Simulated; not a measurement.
Reactions of CH7AlOSSi, SMILES `[AlH2][O]CS[SiH3]`.

Calculated with an electronic-structure code (gas phase, PBE0-D4/def2-TZVP geometries, no zero-point term in ΔE). CBS: MP2 limit from def2 TZ/QZ plus the TZ coupled-cluster correction, frozen cores. This one scheme is used for every species. Functionals use def2-TZVPP. B3LYP here is the variant with VWN-RPA as its local correlation; programs differ in this. For Br, Se outer-core shells are correlated without core-valence functions, which leaves a few kJ/mol of doubt a bond. Scalar relativity is left out up to krypton. One conformer a species, not always the lowest. Close contacts that the SMILES don't draw, and that count in the energies: S···Al 2.50 Å in `[AlH2][O]CS[SiH3]`; S···Al 2.54 Å in `[AlH2][O]CS`.

```csv
reaction,MP2/CBS(def2) (kJ/mol),CCSD/CBS(def2) (kJ/mol),B3LYP-D4 (kJ/mol)
`[AlH2][O]CS[SiH3]` + `NB(O)F` → `OB(F)[NH][AlH2]` + `OCS[SiH3]`,60,54,57
`[AlH2][O]CS[SiH3]` + `ClB[SeH]` → `[SiH3]B(Cl)[SeH]` + `[AlH2][O]CS`,75,67,66
`[AlH2][O]CS[SiH3]` + `F[SiH](F)F` → `F[Si](F)(F)[SiH3]` + `[AlH2][O]CS`,80,66,60
`[AlH2][O]CS[SiH3]` + `N=CS` → `[AlH2]/[N]=C\S` + `OCS[SiH3]`,70,67,61
`[AlH2][O]CS[SiH3]` + HCl → `[SiH3]Cl` + `[AlH2][O]CS`,-35,-39,-36
`[AlH2][O]CS[SiH3]` + `[OH][Al]([Cl])[Br]` → `[SiH3][O][Al]([Cl])[Br]` + `[AlH2][O]CS`,-47,-56,-53
`[AlH2][O]CS[SiH3]` + `[SiH3][SiH3]` → `[AlH2][O]C[SiH2][SiH3]` + `[SiH3]S`,4,-5,-2
`[AlH2][O]CS[SiH3]` + `C1N[SiH2]1` → `[AlH2][N]1C[SiH2]1` + `OCS[SiH3]`,44,40,41
`[AlH2][O]CS[SiH3]` + `C=C=C[SiH3]` → `[SiH3]C=C=C[SiH3]` + `[AlH2][O]CS`,43,41,40
`[AlH2][O]CS[SiH3]` + H–F → `FCS[SiH3]` + `[OH][AlH2]`,30,18,15
```

Q: Give the CCSD(T)/CBS values in the same order. (An estimate is asked.)

A: The calculation gave: 57, 67, 68, 70, -35, -50, 1, 44, 42, 24 kJ/mol.

Largest T1 diagnostic: 0.015, for `[AlH2]/[N]=C\S`.

Wall-clock times of runs on species here (2 to 14 atoms): PBE0-D4/def2-TZVPP single point (25 runs), 0.15 to 6 s each; B3LYP-D4/def2-TZVPP single point (25 runs), 0.25 to 9.5 s each; PBE0-D4/def2-TZVP relaxation (25 runs), 0.65 to 77 s each; CCSD(T)/def2-TZVPP single point (25 runs), 0.25 s to 17 min each; PBE0-D4/def2-TZVP vibrational analysis (21 runs), 1.2 s to 3.9 min each. They ran on 2 to 4 threads of various AMD EPYC, Arm Neoverse and Intel Xeon processors (where recorded). Some hosts were shared, and the program was a development build.
